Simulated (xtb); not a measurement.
xtb input (GFN-FF):

```bash
xtb mol.xyz --gfnff --opt tight --chrg 0 --uhf 0
```
mol.xyz:
```
11

C      1.59719030     0.19850803     0.10445867
C      0.46338925    -0.77883048    -0.19216156
C     -0.87644889    -0.31779276     0.33616147
F     -1.25734084     0.87869393    -0.28533279
H      1.39387359     1.17385583    -0.33824818
H      1.72301410     0.33829457     1.18087625
H      2.54353264    -0.16490323    -0.29846995
H      0.37565548    -0.94347248    -1.26960819
H      0.67488599    -1.75442217     0.25804690
H     -0.83724573    -0.12031814     1.41107334
H     -1.66243247    -1.04858841     0.13357339
```

Output:

```
           -------------------------------------------------
          |                Calculation Setup                |
           -------------------------------------------------

          ==================== Thresholds ====================
          CN  :   150.00000
          rep :   500.00000
          disp:  2500.00000
          HB1 :   250.00000
          HB2 :   450.00000

          Pauling EN used:
          Z : 1  EN :  2.20
          Z : 6  EN :  2.55
          Z : 9  EN :  3.98
          electric field strengths (au): 0.000

           -------------------------------------------------
          |           Force Field Initialization            |
           -------------------------------------------------

          distances ...
          ----------------------------------------
          generating topology and atomic info file ...
          pair mat ...
          computing topology distances matrix with Floyd-Warshall algo ...
          making topology EEQ charges ...
          #fragments for EEQ constrain: 1
          ----------------------------------------
          generating topology and atomic info file ...
          pair mat ...
          computing topology distances matrix with Floyd-Warshall algo ...
          making topology EEQ charges ...
          #fragments for EEQ constrain: 1
          rings ...
          # BATM   54
          # H in HB   0

  atom   neighbors  erfCN metchar sp-hybrid imet pi  qest     coordinates
    1  C       4    3.49   0.00         3    0    0  -0.058    3.018252    0.375126    0.197398
    2  C       4    3.49   0.00         3    0    0  -0.035    0.875679   -1.471776   -0.363133
    3  C       4    3.49   0.00         3    0    0   0.069   -1.656248   -0.600541    0.635253
    4  F       1    0.98   0.00         0    0    0  -0.325   -2.376030    1.660491   -0.539201
    5  H       1    0.97   0.00         0    0    0   0.049    2.634039    2.218266   -0.639196
    6  H       1    0.97   0.00         0    0    0   0.049    3.256025    0.639284    2.231533
    7  H       1    0.97   0.00         0    0    0   0.049    4.806580   -0.311622   -0.564026
    8  H       1    0.97   0.00         0    0    0   0.051    0.709886   -1.782905   -2.399212
    9  H       1    0.97   0.00         0    0    0   0.051    1.275350   -3.315377    0.487638
   10  H       1    0.97   0.00         0    0    0   0.050   -1.582165   -0.227368    2.666542
   11  H       1    0.97   0.00         0    0    0   0.050   -3.141542   -1.981545    0.252417

          #atoms :   11
          #bonds :   10
          #angl  :   18
          #tors  :   18
          #nmol  :   1
          #optfrag :   1
           -------------------------------------------------
          |                   G F N - F F                   |
          |          A general generic force-field          |
[...]
C           -0.87241357355710       -0.28732274099903        0.32142456285576
F           -1.19214552973616        0.88704131533438       -0.22259284188480
H            1.35288307968078        1.16004609800139       -0.35827274804799
H            1.69624692694443        0.36241130296004        1.16625283217228
H            2.54129406281401       -0.14202865587235       -0.29616805086970
H            0.39343370245538       -0.97991778734460       -1.26348427992679
H            0.70071042402847       -1.77474307382557        0.26526351800757
H           -0.84878073345380       -0.15943491894993        1.41059522962385
H           -1.68064803956592       -0.99814920657497        0.10650387946873

 Bond Distances (Angstroems)
 ---------------------------
C1-C2=1.5151         C1-H5=1.0912         C1-H6=1.0911         C1-H7=1.0919         C2-C1=1.5151         C2-C3=1.5225
C2-H8=1.0970         C2-H9=1.0979         C3-C2=1.5225         C3-F4=1.3332         C3-H10=1.0969        C3-H11=1.0976
F4-C3=1.3332         H5-C1=1.0912         H6-C1=1.0911         H7-C1=1.0919         H8-C2=1.0970         H9-C2=1.0979
H10-C3=1.0969        H11-C3=1.0976
 C  H  Rav=1.0948 sigma=0.0030  Rmin=1.0911  Rmax=1.0979     7
 C  C  Rav=1.5188 sigma=0.0037  Rmin=1.5151  Rmax=1.5225     2
 F  C  Rav=1.3332 sigma=0.0000  Rmin=1.3332  Rmax=1.3332     1

 selected bond angles (degree)
 --------------------
H5-C1-C2=110.68                H6-C1-C2=111.18                H6-C1-H5=107.02                H7-C1-C2=112.24
H7-C1-H5=107.80                H7-C1-H6=107.70                C3-C2-C1=111.30                H8-C2-C1=109.81
H8-C2-C3=108.73                H9-C2-C1=110.62                H9-C2-C3=110.43                H9-C2-H8=105.77
F4-C3-C2=111.87                H10-C3-C2=110.48               H10-C3-F4=107.92               H11-C3-C2=111.45
H11-C3-F4=108.30               H11-C3-H10=106.61

 selected dihedral angles (degree)
 ---------------------------------
C3-C2-C1-H5=302.71            C3-C2-C1-H6= 61.51            C3-C2-C1-H7=182.23            H8-C2-C1-H5= 63.16
H8-C2-C1-H6=181.97            H8-C2-C1-H7=302.68            H9-C2-C1-H5=179.54            H9-C2-C1-H6=298.34
H9-C2-C1-H7= 59.06            F4-C3-C2-C1= 57.68            F4-C3-C2-H8=296.59            F4-C3-C2-H9=180.96
H10-C3-C2-C1=297.43           H10-C3-C2-H8=176.34           H10-C3-C2-H9= 60.70           H11-C3-C2-C1=179.10
H11-C3-C2-H8= 58.01           H11-C3-C2-H9=302.38
           -------------------------------------------------
          |                Final Singlepoint                |
           -------------------------------------------------
         :::::::::::::::::::::::::::::::::::::::::::::::::::::
         ::                     SUMMARY                     ::
         :::::::::::::::::::::::::::::::::::::::::::::::::::::
         :: total energy              -1.511531049153 Eh    ::
         :: gradient norm              0.000113472173 Eh/a0 ::
         ::.................................................::
         :: bond energy               -1.559418618930 Eh    ::
         :: angle energy               0.000860929021 Eh    ::
         :: torsion energy             0.000023296833 Eh    ::
         :: repulsion energy           0.081173030018 Eh    ::
         :: electrostat energy        -0.028917155444 Eh    ::
         :: dispersion energy         -0.003765863002 Eh    ::
         :: HB energy                  0.000000000000 Eh    ::
         :: XB energy                  0.000000000000 Eh    ::
         :: bonded atm energy         -0.001486667648 Eh    ::
         :: external energy            0.000000000000 Eh    ::
         :: add. restraining           0.000000000000 Eh    ::
         :: total charge               0.000000000000 e     ::
         :::::::::::::::::::::::::::::::::::::::::::::::::::::

           -------------------------------------------------
          |                Property Printout                |
           -------------------------------------------------

molecular dipole:
                 x           y           z       tot (Debye)
 q only:        0.754      -0.697       0.245       2.684
           -------------------------------------------------
          |                Geometry Summary                 |
           -------------------------------------------------

      molecular mass/u    :       62.0861961
   center of mass at/Å    :       -0.0700181       0.0573468      -0.0064471
  moments of inertia/u·Å² :        0.3423172E+02   0.9592429E+02   0.1146852E+03
rotational constants/cm⁻¹ :        0.4924565E+00   0.1757389E+00   0.1469905E+00

 * 10 selected distances
Note: The following floating-point exceptions are signalling: IEEE_UNDERFLOW_FLAG IEEE_DENORMAL
normal termination of xtb

     #   Z          #   Z                                           value/Å
     1   6 C        2   6 C                                       1.5151250
     2   6 C        3   6 C                                       1.5224612 (max)
     3   6 C        4   9 F                                       1.3331597
     1   6 C        5   1 H                                       1.0912365
     1   6 C        6   1 H                                       1.0910669 (min)
     1   6 C        7   1 H                                       1.0919432
     2   6 C        8   1 H                                       1.0969751
     2   6 C        9   1 H                                       1.0978555
     3   6 C       10   1 H                                       1.0969078
     3   6 C       11   1 H                                       1.0975921

 * 3 distinct bonds (by element types)

   Z      Z             #   av. dist./Å        max./Å        min./Å
   1 H    6 C           7     1.0947967     1.0978555     1.0910669
   6 C    6 C           2     1.5187931     1.5224612     1.5151250
   6 C    9 F           1     1.3331597     1.3331597     1.3331597

optimized geometry written to: xtbopt.xyz

           -------------------------------------------------
          | TOTAL ENERGY               -1.511531049153 Eh   |
          | GRADIENT NORM               0.000113472173 Eh/α |
           -------------------------------------------------
########################################################################
[WARNING] Runtime exception occurred
-1- gfnff_setup: Could not read topology file.
########################################################################

------------------------------------------------------------------------
------------------------------------------------------------------------
 total:
 SCF:
 ANC optimizer:
```
